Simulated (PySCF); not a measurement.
Compounds:
1. SMILES C=CC(=C)C(=O)Cl, C5H5ClO
2. `C=C1CCC1`, C5H8
3. 1,1-dimethylallene (SMILES C(=C=C)(C)C)
4. SMILES C[SiH2]c1cnoc1, C4H7NOSi
5. `InChI=1S/CH6N2/c1-3-2/h3H,2H2,1H3`
6. SMILES C(F)(F)(F)C(F)(F)C1C[SiH2]C1, C5H7F5Si

No solvent, one computed conformer, non-relativistic Hamiltonian, one averaged value for each set of equivalent atoms. NMR shieldings at PBE0/pcSseg-1/GIAO; coordinates at the GFN2-xTB level; PySCF 2.14.0 with density-fitted response routines.

Scale: TMS for $^{1}$H, $^{13}$C (reference shieldings calculated alike). Shifts are as computed. Against solution values, carbons near 30 ppm lie about +3 ppm off and those near 130 ppm about +5 ppm; carbons on Cl a further +6 ppm. Of 1211 compounds with measured shifts, 218 miss one by over three times the rms of a fit or turn the order of signals round; such compounds aren't used in these exercises. Carbons bonded to Cl come out too deshielded. OH and NH positions are gas-phase values without hydrogen bonding to other molecules.

Problem. Which show a $^{13}$C signal above 185 ppm?

Solution. 3 (219.1: central carbon of an allene).

Problem. Which show a $^{1}$H signal below 0.7 ppm from a carbon-bound hydrogen?

Solution. 4 (0.43: hydrogen on a methyl carbon bonded to Si).

Problem. Which give exactly 1 $^{13}$C signal?

Solution. 5 (δ 43.3).

Run times: 6 timed runs behind this (PBE0/pcSseg-1 NMR shielding; inputs of 9 to 18 atoms) took 6.1 to 49 s of wall time each (median 12 s), on one thread of Arm Neoverse V1 or Arm Neoverse V2 (where recorded). Some hosts were shared, so the times are rough.
